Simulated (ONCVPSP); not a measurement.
# americium (Am): excitation energies, all-electron against ONCV

americium (Am), optimised norm-conserving Vanderbilt (ONCV), made with ONCVPSP 4.0.1 (PW91, scalar-relativistic). Core [Xe] 4f14, reference 5d10 5f7 6s2 6p6 7s2. Waves: 6s+7s: rc 2.20 bohr, ncon 4, nbas 8, qcut 4.3 1/bohr, 2 projectors; 6p: rc 1.75 bohr, ncon 4, nbas 7, qcut 4.7 1/bohr, 3 projectors, debl 1.6 Ha; 5d: rc 1.20 bohr, ncon 4, nbas 8, qcut 12.7 1/bohr, 2 projectors, debl 2.2 Ha; 5f: rc 1.45 bohr, ncon 3, nbas 7, qcut 13 1/bohr, 2 projectors, debl 3.7 Ha. Local part: polynomial inside 0.90 bohr (lpopt 2, dvloc0 4 Ha). Core correction: polynomial model core, fcfact 0.5.

In the d channel the program set the typed energies aside and used -4.087, 0.250 Ha.

Energies are relative to the spin-unpolarised reference configuration 5d10 5f7 6s2 6p6 7s2; without spin polarisation the order of configurations can differ from experiment. Not all tests gave a result: 1 of 4 tests not solved or not reliable.

| valence configuration | charge | ΔE all-electron (eV) | error AE − PS (meV) |
| --- | --- | --- | --- |
| 5d10 5f7 6s2 6p6 7s1 | +1 | 6.434 | -4.7 |
| 5d10 5f7 6s2 6p6 7s0 | +2 | 18.353 | -12 |
| 5d10 5f7 6s2 6p6 7s0 7p2 | 0 | 6.411 | -6.4 |

Levels in the configuration 5d10 5f7 6s2 6p6 7s1:

| level | all-electron (eV) | pseudo (eV) |
| --- | --- | --- |
| 5d | -117.472 | -117.503 |
| 5f | -8.858 | -8.865 |
| 6s | -57.234 | -57.228 |
| 6p | -29.257 | -29.253 |
| 7s | -9.063 | -9.063 |

Note: ghosts flagged at negative energy: s at -63.5 eV; GHOST(+) flagged for p at 138.8 eV. A true bound ghost makes a file unfit for plane-wave use.

Cost: the ONCVPSP run behind this took 8.6 s (wall time) on one thread (processor not recorded).
